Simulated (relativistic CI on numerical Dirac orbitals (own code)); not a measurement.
# One change at a time: Bk61+

Base calculation: Dirac-Coulomb-Breit CI, orbitals from a KLI potential per configuration, model QED, unscaled Slater integrals.

Configuration list (outside the closed core [Ar] 3d10): 4s²4p⁶, 4s²4p⁵4d, 4s²4p⁵4f, 4s4p⁶4d, 4s4p⁶4f, 4s²4p⁵5s, 4p⁶4d4f, 4s²4p⁵5p, 4s²4p⁵5d, 4s4p⁶5s, 4s²4p⁵5f, 4s4p⁶5p, 4s²4p⁵5g, 4p⁶4f5s, 4s4p⁶5d, 4s²4p⁵6s, 4s4p⁶5f, 4s²4p⁵6p, 4s4p⁶5g, 4s²4p⁵6d, 4s²4p⁵6f, 4p⁶4d², 4p⁵4d³, 4p⁵4d²4f, 4p⁵4d²5s, 4p⁵4d²5p, 4p⁶4f², 4p⁵4d4f², 4p⁵4f³, 4p⁵4f²5s, 4p⁵4f²5p, 4p⁶4d5s, 4p⁵4d4f5s, 4p⁵4d5s², 4p⁵4d5s5p. Double excitations out of closed p, d and f shells are left out; levels of such configurations are missing from the list, as are those of other unlisted configurations, and high levels can miss mixing partners. These lack a partner that the ground configuration has and come out too high: 4s²4p⁵5d, 4s²4p⁵5f, 4s²4p⁵5g, 4s²4p⁵6s, 4s²4p⁵6p.

The lowest level and the first level of each name with at least 55 % of one term (blank where a level has no safe partner in the second run):

| Level | Base (eV) | Shift (eV) |
| --- | --- | --- |
| 4s²4p⁶ ¹S0 | 0.00 | 0.00 |
| 4s²4p⁵4d ³P°0 | 232.80 | +0.69 |
| 4s²4p⁵4d ³P°1 | 241.54 | +0.87 |
| 4s²4p⁵4d ³F°4 | 318.83 | +2.44 |
| 4s²4p⁵4d ³D°3 | 330.57 | +2.26 |
| 4s²4p⁵4d ¹P°1 | 356.73 | +2.22 |
| 4s²4p⁵4f ³D1 | 602.63 | +2.99 |
| 4s²4p⁵4f ³D2 | 611.40 | +3.19 |
| 4s²4p⁵4f ³G5 | 632.49 | +4.27 |
| 4s²4p⁵4f ³F4 | 642.73 | +4.08 |
| 4s²4p⁵4f ¹D2 | 643.80 | +3.89 |
| 4s²4p⁵4d ³F°2 | 644.90 | +4.92 |
| 4s4p⁶4d ³D1 | 835.85 | +1.58 |
| 4s4p⁶4d ³D2 | 840.49 | +1.72 |
| 4s4p⁶4d ³D3 | 913.35 | +3.14 |
| 4s4p⁶4d ¹D2 | 925.84 | +2.96 |
| 4s²4p⁵4f ³G3 | 1014.68 | +7.22 |
| 4s4p⁶4f ³F°2 | 1203.56 | +3.85 |
| 4s4p⁶4f ³F°3 | 1206.31 | +4.01 |
| 4s4p⁶4f ³F°4 | 1227.68 | +4.89 |
| 4s4p⁶4f ¹F°3 | 1233.55 | +4.75 |
| 4s²4p⁵5s ³P°2 | 1406.76 | +2.12 |

At this charge energies of transitions that change n are usually good to better than 1 %, and those within a shell (Δn = 0) to a few per cent.

One thing was changed in a second run, which moved the levels as shown. Which?
A. configuration mixing switched off
B. QED terms removed
C. Breit term removed
D. non-relativistic limit

C. Breit term removed. The Breit term mainly narrows fine-structure intervals, so removing it widens them.

LS names give the leading component of a level, which can be under half, so a name can repeat, a term be missing and a line seem to break the LS rules.

Of two timed runs behind this, the shorter took 2.8 s of wall time and the longer 5.2 s, on one thread of Intel Xeon Platinum 8375C (Ice Lake). The hosts were shared, so the times are rough.
